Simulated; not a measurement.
All-electron atom: Ds in [Hg] 5f14 6p5 6d9 7s1 7p1 (a chosen configuration; the ground configuration is not known). Method: scalar-relativistic Kohn-Sham, PW91, spin-polarised, spherical densities, finite nucleus; open shells are filled with parallel spins first (spin-orbit coupling, left out, can overturn this in heavy ions); Fermi nuclear charge, rms radius 6.05 fm (estimated from 0.836 A^(1/3) + 0.57 fm); computed with a radial shooting solver on a logarithmic mesh with Libxc functionals.

Local quantities along the radius. ELF = 1/(1 + alpha^2) is the electron localisation function; alpha = (tau - tau_W)/tau_unif compares the Pauli kinetic energy density with that of the uniform gas (summed over spins). tau is taken from the large components.

r (bohr),ELF,alpha
0.0004582,1.000,0.01071
0.0006361,1.000,0.01304
0.000883,1.000,0.01645
0.001226,1.000,0.02166
0.001702,0.999,0.03019
0.002362,0.998,0.04527
0.003279,0.994,0.07471
0.004552,0.981,0.1391
0.006319,0.920,0.2958
0.008772,0.684,0.6804
0.01218,0.375,1.292
0.01704,0.391,1.248
0.02365,0.659,0.7188
0.03284,0.748,0.5809
0.04558,0.501,0.9984
0.06328,0.376,1.289
0.08784,0.669,0.7032
0.1219,0.544,0.9164
0.1693,0.380,1.277
0.235,0.702,0.6517
0.3262,0.416,1.186
0.4528,0.472,1.058
0.6286,0.624,0.7758
0.8727,0.435,1.140
1.211,0.496,1.007
1.682,0.479,1.043
2.334,0.389,1.254
3.241,0.275,1.623
4.499,0.176,2.162
6.245,0.129,2.597
8.669,0.042,4.801
12.03,0.003,19.57

On this mesh the ELF has minima near r = 0.014, 0.053, 0.14, 0.38, 0.87 bohr, which separate the shells, and maxima near 0.033 (0.75), 0.10 (0.69), 0.23 (0.70), 0.54 (0.64), 1.4 (0.51).

Self-consistent cycle (total energy in hartree, residual of the potential): 1: -44675.25128, 2e+01; 2: -44679.14093, 1e+01; 3: -44676.40099, 2e+00; 4: -44675.34156, 2e-01; 5: -44675.34003, 3e-02; 6: -44675.34663, 8e-03; 7: -44675.34725, 1e-03; 8: -44675.34725, 6e-04; 9: -44675.34727, 2e-04; 10: -44675.34728, 3e-05; 11: -44675.34728, 7e-06; 12: -44675.34728, 6e-07; 13: -44675.34728, 3e-07; 14: -44675.34728, 7e-09.

Run time: the calculation behind this needed 0.39 s of wall time on one thread of Arm Neoverse V2. The host was shared, so the time is rough.
